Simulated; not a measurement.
Species: neutral americium. Configuration: [Rn] 5f7 7s2.

Calculated with a radial shooting solver on a logarithmic mesh with Libxc functionals: scalar-relativistic Kohn-Sham, PBE, spin-unpolarised, spherical densities, finite nucleus; Fermi nuclear charge, rms radius 5.9048 fm.

Energy parts (hartree):
total: -30366.0902
kinetic: 36156.2759
electron-nucleus: -77279.2249
Hartree: 11257.0351
exchange-correlation: -500.1762

Orbitals (lengths in bohr, moments of r in powers of bohr; r(max) is where P^2 peaks):
orbital  occ.  eigenvalue (hartree)    r(max)   <1/r>       <r^4>      <r^2>
1s          2             -4608.356  0.007663   130.0   1.650e-07  0.0002390
2s          2             -872.4366   0.04596   30.67  0.00002222   0.003554
2p          6             -716.9610   0.03962   25.17  0.00002089   0.003231
3s          2             -222.5413    0.1303   11.27   0.0007820    0.02276
3p          6             -179.6918    0.1339   9.738   0.0009550    0.02471
3d         10             -144.2086    0.1096   9.000   0.0007405    0.02063
4s          2             -57.73261    0.2897   4.932     0.01553     0.1043
4p          6             -43.74563    0.3111   4.305     0.02189     0.1227
4d         10             -30.25947    0.3138   3.888     0.02723     0.1333
4f         14             -16.19821    0.2709   3.548     0.02975     0.1300
5s          2             -12.95058    0.5968   2.249      0.2687     0.4384
5p          6              -8.55572    0.6645   1.931      0.4470     0.5601
5d         10              -4.08644    0.7467   1.610      0.8988     0.7714
5f          7              -0.09369    0.9562   1.008       17.47      2.416
6s          2              -1.86250     1.265  0.9522       6.687      2.151
6p          6              -0.84071     1.528  0.7400       18.15      3.440
6d          0              -0.04351     2.452  0.3592       721.4      17.60
7s          2              -0.14223     3.440  0.3053       574.2      18.97
7p          0              -0.03460     5.147  0.1929        3881      47.50

The highest occupied level is 5f at -2.549 eV. The density falls to 0.001 e/bohr^3 at r = 5.19 bohr. For comparison, the ionisation energy in NIST's Atomic Spectra Database is 5.974 eV (measured). In exact Kohn-Sham theory the highest level is minus the ionisation energy, but local and semilocal functionals leave it too shallow, through self-interaction and a potential that decays too fast; potentials with the right tail come closer. The electron density at the nucleus is 8.753e+06 e/bohr^3 (large components only).

Beside tabulated values, note that spin-unpolarised runs miss the spin-polarisation part of the exchange energy of open shells, and scalar-relativistic runs lack spin-orbit coupling.

Cost: the calculation behind this needed 0.19 s on one thread (processor not recorded).
